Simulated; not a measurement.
`BCCI` + H₂Te → `[TeH]CI` + `BC`  (substitution at a C–C bond)

Program: an electronic-structure code. Geometries: PBE0-D4/def2-TZVP. ΔE: electronic, gas phase. CCSD(T)/CBS is the MP2 limit (def2-TZVPP, def2-QZVPP) plus CCSD(T) − MP2 in def2-TZVPP, frozen cores. This one scheme is used for every species. DFT in def2-TZVPP. Elements past krypton have def2 core potentials. For I, Te outer-core shells are correlated without core-valence functions, which leaves a few kJ/mol of doubt a bond. Each species was taken in one conformer, which may not be the lowest.

```tsv
level	ΔE (kcal/mol)
ωB97M-V	1.3
MP2/def2-TZVPP	-0.4
```

What does CCSD(T)/CBS give? (An estimate is asked.)

The calculation gave: -0.3 kcal/mol. The listed levels differ from it by 1.6, -0.1 kcal/mol.

Largest T1 diagnostic among the species: 0.010.

In def2-TZVPP, CCSD(T) changes the Hartree–Fock value by −2.0 kcal/mol (the triples alone add −0.5 kcal/mol) and MP2 changes it by −3.7 kcal/mol. From PBE to PBE0 (25 % exact exchange), in def2-TZVPP and without D4, ΔE moves by +1.0 kcal/mol.

CCSD(T)/CBS has its own doubt, a few kJ/mol and more with outer-core shells, so smaller differences from it don't rank the levels.

Wall-clock times of runs on species here (3 to 10 atoms): PBE0-D4/def2-TZVPP single point (4 runs), 0.25 to 2.4 s each on 2 to 4 threads; PBE0-D4/def2-TZVP vibrational analysis (3 runs), 1.5 to 38 s each on 2 threads. They ran on AMD EPYC 9R45 or Arm Neoverse V1 (where recorded). Some hosts were shared with other jobs. The program was a development build.
